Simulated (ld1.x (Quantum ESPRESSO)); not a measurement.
Pseudopotential generation for Yb: PAW, LDA (PZ), scalar-relativistic.

ld1.x (Quantum ESPRESSO) 7.5 input, shortened:

```
&input
   title='Yb', zed=70., rel=1, dft='PZ', iswitch=3,
   config='[Xe] 4f13 5d1 6s2 6p0'
 /
 &inputp
   pseudotype=3, lpaw=.true., tm=.true., lloc=-2, rcloc=0.95,
   nlcc=.false.,
   which_augfun='GAUSS', rmatch_augfun=0.55
 /
8
5S  1  0   2.00   0.00  1.85  2.05  0.0
6S  2  0   2.00   0.00  1.85  2.05  0.0
5P  2  1   6.00   0.00  1.90  2.60  0.0
6P  3  1   0.00   0.00  1.90  2.60  0.0
5D  3  2   1.00   0.00  2.30  2.90  0.0
5D  3  2   0.00   3.85  2.30  2.90  0.0
4F  4  3  13.00   0.00  0.55  0.60  0.0
4F  4  3   0.00   0.25  0.55  0.60  0.0
 &test
   configts(1)='4f13 5s2 5p6 5d1 6s2 6p0'
 /
```

Calculated quality:

- Ghost test: ghost state, extra bound levels that the all-electron valence spectrum of the same l lacks: s at -43.7 eV (p not tested); a true bound ghost makes a file unfit for plane-wave use (spherical-Bessel basis up to 400 Ry, 20 bohr box)
- Configuration tests: test run stopped at test 1 of 9 (negative rho)
- Lowest eigenvalue of the overlap operator: -0.70 (p channel); it is negative, so in a basis up to 400 Ry S is not positive definite and the file is unfit for use

Note: ghost state, extra bound levels that the all-electron valence spectrum of the same l lacks: s at -43.7 eV (p not tested). A true bound ghost makes a file unfit for plane-wave use. Its overlap operator is not positive definite in a basis up to 400 Ry (lowest eigenvalue p -0.70), so the file is unfit for use: the generalised eigenproblem breaks down once the basis is large enough, and its test numbers describe a broken file.

Generation and tests took about 1.8 s on one core of a shared server CPU.
